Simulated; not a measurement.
The numbers below are computed, except where a source is named.
Neutral silver, configuration [Kr] 4d10 5s1.

Level of theory: Dirac Kohn-Sham, SOGGA, spin-unpolarised, spherical densities, point nucleus (a radial shooting solver on a logarithmic mesh with Libxc functionals).

Energy parts (eV):
| part | energy |
|---|---|
| total | -144611.060 |
| kinetic | 151338.036 |
| electron-nucleus | -350804.294 |
| Hartree | 58842.208 |
| exchange-correlation | -3987.010 |

Orbitals (lengths in bohr, moments of r in powers of bohr):
[
 {"orbital": "1s1/2", "occ.": "2", "eigenvalue (eV)": "-25301.11", "<r^2>": "0.001309", "<r^4>": "4.457e-06", "small-component weight": "2.96e-02"},
 {"orbital": "2s1/2", "occ.": "2", "eigenvalue (eV)": "-3724.294", "<r^2>": "0.02142", "<r^4>": "0.0007912", "small-component weight": "6.20e-03"},
 {"orbital": "2p1/2", "occ.": "2", "eigenvalue (eV)": "-3461.473", "<r^2>": "0.01600", "<r^4>": "0.0005152", "small-component weight": "6.22e-03"},
 {"orbital": "2p3/2", "occ.": "4", "eigenvalue (eV)": "-3286.294", "<r^2>": "0.01733", "<r^4>": "0.0005939", "small-component weight": "5.97e-03"},
 {"orbital": "3s1/2", "occ.": "2", "eigenvalue (eV)": "-682.4672", "<r^2>": "0.1555", "<r^4>": "0.03711", "small-component weight": "1.74e-03"},
 {"orbital": "3p1/2", "occ.": "2", "eigenvalue (eV)": "-577.9061", "<r^2>": "0.1509", "<r^4>": "0.03674", "small-component weight": "1.69e-03"},
 {"orbital": "3p3/2", "occ.": "4", "eigenvalue (eV)": "-546.9881", "<r^2>": "0.1600", "<r^4>": "0.04116", "small-component weight": "1.62e-03"},
 {"orbital": "3d3/2", "occ.": "4", "eigenvalue (eV)": "-361.7115", "<r^2>": "0.1410", "<r^4>": "0.03731", "small-component weight": "1.51e-03"},
 {"orbital": "3d5/2", "occ.": "6", "eigenvalue (eV)": "-355.4835", "<r^2>": "0.1437", "<r^4>": "0.03868", "small-component weight": "1.49e-03"},
 {"orbital": "4s1/2", "occ.": "2", "eigenvalue (eV)": "-94.7981", "<r^2>": "0.9438", "<r^4>": "1.347", "small-component weight": "4.42e-04"},
 {"orbital": "4p1/2", "occ.": "2", "eigenvalue (eV)": "-61.9004", "<r^2>": "1.102", "<r^4>": "1.931", "small-component weight": "3.84e-04"},
 {"orbital": "4p3/2", "occ.": "4", "eigenvalue (eV)": "-56.7995", "<r^2>": "1.175", "<r^4>": "2.207", "small-component weight": "3.63e-04"},
 {"orbital": "4d3/2", "occ.": "4", "eigenvalue (eV)": "-7.6899", "<r^2>": "2.448", "<r^4>": "13.78", "small-component weight": "2.08e-04"},
 {"orbital": "4d5/2", "occ.": "6", "eigenvalue (eV)": "-7.1322", "<r^2>": "2.550", "<r^4>": "15.17", "small-component weight": "2.02e-04"},
 {"orbital": "5s1/2", "occ.": "1", "eigenvalue (eV)": "-4.2961", "<r^2>": "11.60", "<r^4>": "240.4", "small-component weight": "3.71e-05"}
]

The highest occupied level is 5s1/2 at -4.296 eV. Summed over all electrons, <r^2> = 48.31 bohr^2, which gives a Langevin (diamagnetic) susceptibility term of -38.3 x 10^-6 cm^3/mol. For comparison, the ionisation energy in NIST's Atomic Spectra Database is 7.576 eV (measured). In exact Kohn-Sham theory the highest level is minus the ionisation energy, but local and semilocal functionals leave it too shallow, through self-interaction and a potential that decays too fast; potentials with the right tail come closer. The density falls to 0.001 e/bohr^3 at r = 4.25 bohr.

Beside tabulated values, note that spin-unpolarised runs miss the spin-polarisation part of the exchange energy of open shells.

Run time: the run behind this took 0.14 s (wall time) on one thread (processor not recorded).
